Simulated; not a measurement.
All-electron atom: Ta4+ in [Kr] 4d10 4f14 5s1 5p6 5d1 6s1 (not the ground configuration).

All-electron calculation, scalar-relativistic Kohn-Sham, LDA (Slater exchange, Perdew-Wang correlation), spin-polarised, spherical densities, point nucleus; open shells are filled with parallel spins first (spin-orbit coupling, left out, can overturn this in heavy ions). Program: a radial shooting solver on a logarithmic mesh with Libxc functionals.

Energy parts (hartree):
part                       energy
total                 -15589.3799
kinetic                17127.1513
electron-nucleus      -38385.6207
Hartree                 5973.3050
exchange-correlation    -304.2155

Orbitals (lengths in bohr, moments of r in powers of bohr; <r^-3> diverges for s and p1/2):
1s up: occ. 1; eigenvalue (hartree) -2475.683; <r> 0.01867
1s down: occ. 1; eigenvalue (hartree) -2475.675; <r> 0.01867
2s up: occ. 1; eigenvalue (hartree) -426.9567; <r> 0.07899
2s down: occ. 1; eigenvalue (hartree) -426.9502; <r> 0.07899
2p up: occ. 3; eigenvalue (hartree) -374.5286; <r^-3> 18730; <r> 0.07058
2p down: occ. 3; eigenvalue (hartree) -374.5225; <r^-3> 18730; <r> 0.07058
3s up: occ. 1; eigenvalue (hartree) -99.22579; <r> 0.2050
3s down: occ. 1; eigenvalue (hartree) -99.22063; <r> 0.2050
3p up: occ. 3; eigenvalue (hartree) -83.63496; <r^-3> 4154; <r> 0.2050
3p down: occ. 3; eigenvalue (hartree) -83.62970; <r^-3> 4154; <r> 0.2050
3d up: occ. 5; eigenvalue (hartree) -65.41568; <r^-3> 537.3; <r> 0.1857
3d down: occ. 5; eigenvalue (hartree) -65.40994; <r^-3> 537.3; <r> 0.1857
4s up: occ. 1; eigenvalue (hartree) -21.69924; <r> 0.4591
4s down: occ. 1; eigenvalue (hartree) -21.68955; <r> 0.4590
4p up: occ. 3; eigenvalue (hartree) -16.58418; <r^-3> 961.1; <r> 0.4881
4p down: occ. 3; eigenvalue (hartree) -16.57328; <r^-3> 961.6; <r> 0.4879
4d up: occ. 5; eigenvalue (hartree) -10.03659; <r^-3> 105.8; <r> 0.5234
4d down: occ. 5; eigenvalue (hartree) -10.02264; <r^-3> 105.9; <r> 0.5229
4f up: occ. 7; eigenvalue (hartree) -2.78524; <r^-3> 17.46; <r> 0.6299
4f down: occ. 7; eigenvalue (hartree) -2.76210; <r^-3> 17.60; <r> 0.6260
5s up: occ. 1; eigenvalue (hartree) -4.51839; <r> 1.080
5s down: occ. 0; eigenvalue (hartree) -4.45788; <r> 1.078
5p up: occ. 3; eigenvalue (hartree) -3.23048; <r^-3> 146.8; <r> 1.241
5p down: occ. 3; eigenvalue (hartree) -3.16542; <r^-3> 147.7; <r> 1.238
5d up: occ. 1; eigenvalue (hartree) -1.71877; <r^-3> 9.983; <r> 1.660
5d down: occ. 0; eigenvalue (hartree) -1.64840; <r^-3> 10.03; <r> 1.658
5f up: occ. 0; eigenvalue (hartree) -0.70185; <r^-3> 0.6099; <r> 3.131
5f down: occ. 0; eigenvalue (hartree) -0.65154; <r^-3> 0.5134; <r> 3.306
6s up: occ. 1; eigenvalue (hartree) -1.48341; <r> 2.431
6s down: occ. 0; eigenvalue (hartree) -1.41517; <r> 2.455
6p up: occ. 0; eigenvalue (hartree) -1.15325; <r^-3> 30.29; <r> 2.828
6p down: occ. 0; eigenvalue (hartree) -1.09438; <r^-3> 28.54; <r> 2.889
6d up: occ. 0; eigenvalue (hartree) -0.74046; <r^-3> 2.596; <r> 3.731
6d down: occ. 0; eigenvalue (hartree) -0.70739; <r^-3> 2.298; <r> 3.872
7s up: occ. 0; eigenvalue (hartree) -0.70352; <r> 4.498
7s down: occ. 0; eigenvalue (hartree) -0.68382; <r> 4.602

The highest occupied level is 6s up at -40.366 eV. The configuration is held as typed, so some empty levels lie below it. Summed over all electrons, <r^2> = 34.44 bohr^2, which gives a Langevin (diamagnetic) susceptibility term of -27.3 x 10^-6 cm^3/mol. Spin moment in Bohr magnetons: 3. The density falls to 0.001 e/bohr^3 at r = 3.60 bohr.

Cost: the run behind this needed 0.33 s of wall time on one thread (processor not recorded).
